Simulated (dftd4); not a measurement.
H$_{6}$B$_{2}$, singlet, geometry from GFN2-xTB; dftd4 with D4 for wb97x.

Here is a job for dftd4.
```
$ dftd4 mol.xyz --func wb97x --charge 0 --json dftd4.json --noedisp

# file mol.xyz
8

B      0.90405671     0.00013343    -0.00128492
B     -0.90405671    -0.00013343     0.00128492
H     -0.00015442     0.95045980    -0.00994557
H      1.51159528     0.01074595     1.00347935
H      1.50873984    -0.01030016    -1.00777209
H      0.00015442    -0.95045980     0.00994557
H     -1.50873984     0.01030016     1.00777209
H     -1.51159528    -0.01074595    -1.00347935
```

Question: Write the output that dftd4 gives for this input, abridged.

Answer: 
```
                    ____  _____ _____     ____  _  _
      -------------|  _ \|  ___|_   _|---|  _ \| || |------------
     |             | | | | |_    | | ___ | | | | || |_           |
     |             | |_| |  _|   | ||___|| |_| |__   _|          |
     |             |____/|_|     |_|     |____/   |_|            |
     |             ===================================           |
     |            E. Caldeweyher, S. Ehlert & S. Grimme          |
     |          Mulliken Center for Theoretical Chemistry        |
     |                    University of Bonn                     |
      -----------------------------------------------------------

Rational (Becke-Johnson) damping: wb97x-D4-ATM
---------------------
  s6         1.0000
  s8         0.5093
  s9         1.0000
  a1         0.0662
  a2         5.4487
 alp        16.0000
--------------------

Dispersion energy:      -5.7919038969359E-03 Eh

[Info] JSON dump of results written to 'dftd4.json'
```
